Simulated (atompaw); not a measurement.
## Ac (Z = 89): PAW (atompaw) pseudisation with PBEsol, scalar-relativistic reference atom.

actinium, PAW, made with atompaw 4.2.0.5 (PBEsol, scalar-relativistic). Core [Xe] 4f14 5d10 6s2, reference 5f0 6p6 6d1 7s1 7p0 (charge +1). Waves: 7s (bound): rc 3.00 bohr; 7s channel at 1 Ry: rc 3.00 bohr; 6p (bound): rc 3.00 bohr; 7p (bound, empty): rc 3.00 bohr; 6d (bound): rc 3.00 bohr; 6d channel at 1.5 Ry: rc 3.00 bohr; 5f (bound, empty): rc 3.00 bohr; 5f channel at 2.15 Ry: rc 3.00 bohr. Local part: troulliermartins scheme with l = 4 at -0.5 Ry, radius 2.85 bohr. Core correction: smooth core density matched at 1.75 bohr. Augmentation charge: gaussian compensation charge, radius 2.45 bohr; PAW radius 3.00 bohr; waves and projectors: custom polynom vanderbiltortho.

(1) Estimate the cutoffs (Ry, on a coarse ladder) from which the occupation-weighted sum of valence levels, in a spherical-Bessel basis at the reference potential, stays within 10 and 1 mRy of its value at 400 Ry.

(2) What does a ghost test show?

(3) Is the overlap operator S = 1 + Σ q|β⟩⟨β| positive definite (Bessel basis up to 400 Ry)?

Answers

(1) 8 Ry and 15 Ry. The cutoffs count occupied waves only; the empty 5f level needs 12 Ry at the loose tolerance.

(2) Ghost state, extra bound levels that the all-electron valence spectrum of the same l lacks: s at -50.5 eV. A true bound ghost makes a file unfit for plane-wave use.

(3) Yes: its lowest eigenvalue is 0.42 (s channel).

The atompaw run behind this took 8.6 s of wall time on one thread (processor not recorded).
